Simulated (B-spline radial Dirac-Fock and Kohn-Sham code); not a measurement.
## Core and valence levels of P⁵⁺

System: the P⁵⁺ ion, [He] 2s2 2p6, inside a Watson sphere of charge -5 and radius 2 Å (a model of the Madelung potential; inside it an electron's potential energy is raised by 36.0 eV); nuclear rms radius 3.1889 fm (A = 31).

Input file task.json (cfg lists n, l and occupation; rrms is the nuclear radius in fm):

```json
{"items": [{
  "Z": 15,
  "q": 5,
  "cfg": [[1, 0, 2], [2, 0, 2], [2, 1, 6]],
  "A": 31,
  "rrms": 3.1889,
  "watson": [-5, 2.0],
  "do": ["binding"]
}]}
```

Run with: `python xray_run.py task.json out`

Model: multi-electron Dirac-Fock with separately optimised hole states, Breit and Lamb-shift corrections added in first order. Program: a radial atomic solver. No correlation. Energies are counted from the vacuum level.

All terms are in eV, carry their sign (relaxation lowers the binding energy) and add up to the binding energy; ⟨r⟩ is the mean radius of the orbital in the initial state.

```tsv
subshell	−ε (Koopmans)	relaxation	Gaunt	retardation	QED	binding energy	⟨r⟩ (bohr)
1s	2225.4	-21.10	-1.34	0.05	-0.53	2202.5	0.103
2s	244.1	-2.40	-0.06	0.00	-0.04	241.6	0.511
2p1/2	187.0	-3.12	-0.11	0.01	0.01	183.7	0.476
2p3/2	186.0	-3.08	-0.07	0.01	0.00	182.8	0.479
```

For the deepest level, K (1s), the Breit terms make up -0.058 % of the binding energy, QED -0.024 % and orbital relaxation -0.958 %.

Values without a named source are computed, but for edge energies of neutral atoms, which are taken from tables.
